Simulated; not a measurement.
`N#C[CH2][AlH2]` + `BO` → `BO[CH2][AlH2]` + `C#N`  (substitution at a C–C bond)

Gas-phase electronic energies from the program, PBE0-D4/def2-TZVP geometries. CBS: MP2 limit from def2 TZ/QZ plus the TZ coupled-cluster correction, frozen cores. This one scheme is used for every species. Functionals use def2-TZVPP. B3LYP here is the variant with VWN-RPA as its local correlation; programs differ in this. Each species was taken in one conformer, which may not be the lowest.

```json
{"level": "LDA (SPW92)", "ΔE (kcal/mol)": "28.8"}
{"level": "B3LYP", "ΔE (kcal/mol)": "26.7"}
{"level": "r2SCANh", "ΔE (kcal/mol)": "29.4"}
{"level": "HF/def2-SVP", "ΔE (kcal/mol)": "26.6"}
```

Question: What does CCSD(T)/CBS give? (An estimate is asked.)

Answer: The calculation gave: +26.7 kcal/mol. The listed levels differ from it by 2.1, 0.0, 2.7, -0.1 kcal/mol.

Question: What do rigid-rotor, harmonic-oscillator terms from PBE0-D4/def2-TZVP frequencies (298.15 K, 1 bar) make of the CCSD(T)/CBS value? (Best estimate.)

Answer: Computed: ΔZPE = -1.0 kcal/mol, ΔH = +25.9 kcal/mol, ΔS = -17 J/(mol·K), ΔG = +27.1 kcal/mol. Modes under 50 cm⁻¹ make the entropy rough.

Largest T1 diagnostic among the species: 0.014.

Leaving LDA and LC-ωPBE aside and taking each functional with its dispersion term where it has one, the values, not all of them listed here, spread over 4.4 kcal/mol, from BLYP-D4 to r2SCAN0-D4. From BLYP to BHLYP (50 % exact exchange), in def2-TZVPP and without D4, ΔE moves by +1.8 kcal/mol.

CCSD(T)/CBS has its own doubt, a few kJ/mol and more with outer-core shells, so smaller differences from it don't rank the levels.

Wall times of runs on species here (3 to 10 atoms): CCSD(T)/def2-SVP single point (4 runs), 0.25 to 3.5 s each; PBE0-D4/def2-TZVPP single point (4 runs), 0.3 to 4 s each; CCSD(T)/def2-TZVPP single point (4 runs), 0.6 to 76 s each; PBE0-D4/def2-TZVP vibrational analysis (4 runs), 3.6 s to 2.4 min each. They ran on 2 threads of Arm Neoverse V2 or Intel Xeon Platinum 8259CL (where recorded). Some hosts were shared, so the times are rough. The program was a development build.
